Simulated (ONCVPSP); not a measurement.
# Cutoff test, curium, ONCV

curium (Cm), optimised norm-conserving Vanderbilt (ONCV), made with ONCVPSP 4.0.1 (LDA (Perdew-Wang 92), scalar-relativistic). Core [Xe] 4f14 5d10, reference 5f7 6s2 6p6 6d1 7s1 7p1. Waves: 6s+7s: rc 2.50 bohr, ncon 4, nbas 9, qcut 4.9 1/bohr, 2 projectors; 6p+7p: rc 2.70 bohr, ncon 4, nbas 9, qcut 4.5 1/bohr, 2 projectors; 6d: rc 2.45 bohr, ncon 3, nbas 8, qcut 4.1 1/bohr, 2 projectors, debl 2.1 Ha; 5f: rc 1.55 bohr, ncon 4, nbas 8, qcut 13.1 1/bohr, local. Local part: the f channel. Core correction: Teter function, fcfact 5.75, rcfact 1.3.

Task: For each optimised wave give the share of its norm inside rc, the residual kinetic energy above qcut (Ha) and the cutoffs (Ha) for errors of 10, 1, 0.1 and 0.01 mHa per electron.

Result:

```
         wave  norm inside rc  residual KE  10 mHa  1 mHa  0.1 mHa  0.01 mHa
           6s           0.987      1.8e-06     2.9    7.2      9.3      11.1
           7s           0.150      7.8e-06     2.7    7.7     10.0      12.0
           6p           0.947      4.0e-07     4.5    6.0      7.0       8.2
           7p           0.042      1.8e-06     3.0    4.5      5.7       7.3
           6d           0.401      4.2e-06     4.1    5.7      6.9       8.1
d projector 2           0.151      7.7e-05     5.4    6.7      8.3      24.9
           5f           0.774      1.4e-08    47.4   56.9     65.0      71.5
```

The occupied waves need 57 Ha and 65 Ha for 1 and 0.1 mHa. Note: ghosts flagged at negative energy: s at -202.7 eV, p at -66.3 eV; GHOST(+) flagged for d at 62.0 eV. A true bound ghost makes a file unfit for plane-wave use.

The ONCVPSP run behind this took 4.7 s of wall time on one thread (processor not recorded).
